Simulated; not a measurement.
Consider the formal exchange of groups at the Si–O bond: `CCO[SiH2]Cl` + `[OH][AlH][Cl]` → `[OH][Al]([Cl])[SiH2]Cl` + `CCO`.

Program: an electronic-structure code. Geometries: PBE0-D4/def2-TZVP. ΔE: electronic, gas phase. CCSD(T)/CBS adds triple-zeta CCSD(T) − MP2 to the extrapolated MP2 energy (def2 sets, frozen cores). This one scheme is used for every species. Functionals use def2-TZVPP. HSE06 is defined as in plane-wave codes. One conformer a species, not always the lowest.

| level | ΔE (kJ/mol) | difference from CCSD(T)/CBS |
| --- | --- | --- |
| revPBE-D4 | 85.3 | -20.6 |
| B97M-V | 115.0 | 9.1 |
| HSE06-D4 | 88.1 | -17.8 |
| CAM-B3LYP-D4 | 112.9 | 7.0 |
| PBE-QIDH | 101.8 | -4.1 |
| revPBE | 78.4 | -27.5 |
| r2SCAN | 102.6 | -3.3 |
| HSE06 | 87.7 | -18.2 |
| RPA@PBE/def2-TZVPP | 105.4 | -0.5 |
| HF/def2-QZVPP | 125.5 | 19.6 |
| CCSD(T)/CBS | 105.9 | 0 |

Largest T1 diagnostic among the species: 0.011.

Leaving LDA and LC-ωPBE aside and taking each functional with its dispersion term where it has one, the values, not all of them listed here, spread over 32.5 kJ/mol, from PBE-D4 to B97M-V. LDA lies +9.0 kJ/mol from PBE without D4. At CCSD(T), def2-SVP lies −4.8 kJ/mol from the extrapolated value and def2-TZVPP +0.2 kJ/mol. From PBE to PBE0 (25 % exact exchange), in def2-TZVPP and without D4, ΔE moves by +6.4 kJ/mol.

CCSD(T)/CBS has its own doubt, a few kJ/mol and more with outer-core shells, so smaller differences from it don't rank the levels.

Wall-clock times of runs on species here (5 to 12 atoms): HSE06-D4/def2-TZVPP single point, 0.9 s on 2 threads; CCSD(T)/def2-SVP single point (4 runs), 0.35 to 10 s each on 2 to 4 threads; MP2/def2-QZVPP single point (3 runs), 12 to 43 s each on 2 to 4 threads; CCSD(T)/def2-QZVPP single point, 3.2 min on 2 threads. The processor was Arm Neoverse N1 (where recorded). Some hosts were shared with other jobs. The program was a development build.
